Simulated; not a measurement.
Input (RPA@PBE/cc-pVQZ):

Input:
```yaml
crystal:
  periodic: [false, false, false]
  atoms:
    - {symbol: C, position_ang: [-2.62126508, -0.81975697, -0.00322764]}
    - {symbol: C, position_ang: [-1.27002724, -1.28888369, -0.52900788]}
    - {symbol: C, position_ang: [-0.05634117, -0.71193143, 0.19735660]}
    - {symbol: Se, position_ang: [0.05567301, 1.27228758, 0.00155369]}
    - {symbol: C, position_ang: [1.24579639, -1.39936199, -0.20932525]}
    - {symbol: C, position_ang: [2.45827676, -1.04281678, 0.64222353]}
    - {symbol: H, position_ang: [-2.73049594, -1.05882951, 1.05761528]}
    - {symbol: H, position_ang: [-3.43585359, -1.30869490, -0.53999393]}
    - {symbol: H, position_ang: [-2.73628909, 0.25805434, -0.11577416]}
    - {symbol: H, position_ang: [-1.18496692, -1.06800557, -1.59733311]}
    - {symbol: H, position_ang: [-1.21046665, -2.37973660, -0.43929549]}
    - {symbol: H, position_ang: [-0.19824043, -0.81935814, 1.27694356]}
    - {symbol: H, position_ang: [0.23921438, 1.22403415, -1.45954749]}
    - {symbol: H, position_ang: [1.44949231, -1.18369356, -1.26257560]}
    - {symbol: H, position_ang: [1.07185104, -2.47996086, -0.14928417]}
    - {symbol: H, position_ang: [2.27819131, -1.27877786, 1.69406304]}
    - {symbol: H, position_ang: [3.33575210, -1.60605894, 0.32046572]}
    - {symbol: H, position_ang: [2.69029106, 0.01975490, 0.57377474]}
basis:
  gaussian:
    orbitals: cc-pVQZ
hamiltonian:
  xc: pbe
magnetization: {spin_polarized: false}
correlation: {method: rpa, electrons: outside_noble_gas}
```

Output:

```
Functional definition: PBE
integrals: 9.77 GiB planned
4071 factors; integrals over basis functions are off by at most 1.3e-3 eV
1.02 GiB of the device are held for the grids
11.94 GiB of device memory are held for the factors and their scratch space
mean field: 13.08 GiB planned
mean field evaluation 1: about -70692.7110 eV, gradient 1.0e2 eV
mean field evaluation 2: about -70692.7092 eV, gradient 1.0e2 eV
mean field evaluation 4: about -70711.4436 eV, gradient 4.4e1 eV
mean field evaluation 8: about -70716.8159 eV, gradient 4.9e-1 eV
mean field evaluation 16: about -70716.8169 eV, gradient 8.6e-4 eV
mean field -70716.81692093 eV, -2598.7950882640 hartree, gradient 1.8e-6 eV, S^2 0.000000; 0 other end points of the search recorded, 0 dependent functions left out
19 core orbitals not correlated
reference -70646.99591972 eV, -2596.2292137962 hartree; 19, 19 occupied and 665, 665 virtual orbitals, 4071 factors
Total energy: -70698.84199656 eV, -2598.1345219773 hartree
```
